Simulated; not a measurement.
Reactions of CH$_{5}$F$_{2}$NOSi (`N[Si](O)(F)CF`).

Computed with an electronic-structure code on PBE0-D4/def2-TZVP structures; ΔE is electronic, products minus reactants. CCSD(T)/CBS is the MP2 limit (def2-TZVPP, def2-QZVPP) plus CCSD(T) − MP2 in def2-TZVPP, frozen cores. This one scheme is used for every species. Functionals use def2-TZVPP. B3LYP here is the variant with VWN-RPA as its local correlation; programs differ in this. For Ge outer-core shells are correlated without core-valence functions, which leaves a few kJ/mol of doubt a bond. Scalar relativity is left out up to krypton. One conformer a species, not always the lowest.

```json
{"reaction": "`N[Si](O)(F)CF` → `NC(F)O[SiH2]F`", "ωB97X-V (kcal/mol)": "29.6", "B3LYP-D4 (kcal/mol)": "31.2", "B2PLYP (kcal/mol)": "31.1", "r2SCAN-D4 (kcal/mol)": "31.2", "CCSD(T)/CBS(def2) (kcal/mol)": "32.9"}
{"reaction": "`N[Si](O)(F)CF` + `[NH2][GeH]1[O][SiH2]1` → `N[Si](N)(O)F` + `F[CH2][GeH]1[O][SiH2]1`", "ωB97X-V (kcal/mol)": "-11.2", "B3LYP-D4 (kcal/mol)": "-11.8", "B2PLYP (kcal/mol)": "-11.8", "r2SCAN-D4 (kcal/mol)": "-11.9", "CCSD(T)/CBS(def2) (kcal/mol)": "-12.0"}
{"reaction": "`N[Si](O)(F)CF` + CH₄ → `CC[Si](N)(O)F` + H–F", "ωB97X-V (kcal/mol)": "-11.5", "B3LYP-D4 (kcal/mol)": "-10.8", "B2PLYP (kcal/mol)": "-11.5", "r2SCAN-D4 (kcal/mol)": "-11.4", "CCSD(T)/CBS(def2) (kcal/mol)": "-15.1"}
{"reaction": "`N[Si](O)(F)CF` + CH₃OH → `CO[Si](N)(O)F` + `CF`", "ωB97X-V (kcal/mol)": "-31.2", "B3LYP-D4 (kcal/mol)": "-31.7", "B2PLYP (kcal/mol)": "-32.3", "r2SCAN-D4 (kcal/mol)": "-31.4", "CCSD(T)/CBS(def2) (kcal/mol)": "-31.9"}
{"reaction": "`N[Si](O)(F)CF` → `NCF` + `O[Si]F`", "ωB97X-V (kcal/mol)": "54.7", "B3LYP-D4 (kcal/mol)": "51.4", "B2PLYP (kcal/mol)": "51.0", "r2SCAN-D4 (kcal/mol)": "57.3", "CCSD(T)/CBS(def2) (kcal/mol)": "54.8"}
{"reaction": "`N[Si](O)(F)CF` + H–F → `N[Si](O)(F)F` + `CF`", "ωB97X-V (kcal/mol)": "-40.8", "B3LYP-D4 (kcal/mol)": "-40.9", "B2PLYP (kcal/mol)": "-42.7", "r2SCAN-D4 (kcal/mol)": "-41.7", "CCSD(T)/CBS(def2) (kcal/mol)": "-40.9"}
{"reaction": "`N[Si](O)(F)CF` + NH₃ → `N[Si](N)(O)F` + `CF`", "ωB97X-V (kcal/mol)": "-20.6", "B3LYP-D4 (kcal/mol)": "-20.8", "B2PLYP (kcal/mol)": "-21.5", "r2SCAN-D4 (kcal/mol)": "-20.6", "CCSD(T)/CBS(def2) (kcal/mol)": "-21.2"}
{"reaction": "`N[Si](O)(F)CF` → `NC(F)(F)O[SiH3]`", "ωB97X-V (kcal/mol)": "68.9", "B3LYP-D4 (kcal/mol)": "72.7", "B2PLYP (kcal/mol)": "73.5", "r2SCAN-D4 (kcal/mol)": "71.0", "CCSD(T)/CBS(def2) (kcal/mol)": "75.8"}
{"reaction": "`N[Si](O)(F)CF` → `N[SiH2]C(O)(F)F`", "ωB97X-V (kcal/mol)": "78.2", "B3LYP-D4 (kcal/mol)": "80.5", "B2PLYP (kcal/mol)": "82.1", "r2SCAN-D4 (kcal/mol)": "79.8", "CCSD(T)/CBS(def2) (kcal/mol)": "83.6"}
{"reaction": "`N[Si](O)(F)CF` → `N[Si]F` + `OCF`", "ωB97X-V (kcal/mol)": "67.6", "B3LYP-D4 (kcal/mol)": "64.5", "B2PLYP (kcal/mol)": "64.4", "r2SCAN-D4 (kcal/mol)": "69.7", "CCSD(T)/CBS(def2) (kcal/mol)": "67.8"}
```

Largest T1 diagnostic: 0.015, for `O[Si]F`.

Wall-clock times of runs on species here (2 to 14 atoms): PBE0-D4/def2-TZVPP single point (19 runs), 0.15 to 18 s each on 2 to 4 threads, plus one NVIDIA H100 GPU for one of the runs; r2SCAN-D4/def2-TZVPP single point (19 runs), 0.5 to 13 s each on 2 to 4 threads, plus one NVIDIA H100 GPU for one of the runs; wB97X-V/def2-TZVPP single point (19 runs), 0.4 to 20 s each on 2 to 4 threads, plus one NVIDIA H100 GPU for one of the runs; PBE0-D4/def2-TZVP relaxation (19 runs), 0.76 to 55 s each on 2 to 4 threads, plus one NVIDIA H100 GPU for one of the runs; MP2/def2-QZVPP single point (12 runs), 4.3 to 29 s each on 2 to 4 threads, plus one NVIDIA H100 GPU for one of the runs; PBE0-D4/def2-TZVP vibrational analysis (14 runs), 1.2 s to 3.7 min each on 2 to 4 threads. They ran on various AMD EPYC, Arm Neoverse and Intel Xeon processors (where recorded). Some hosts and some GPUs were shared, so the times are rough. The program was a development build.
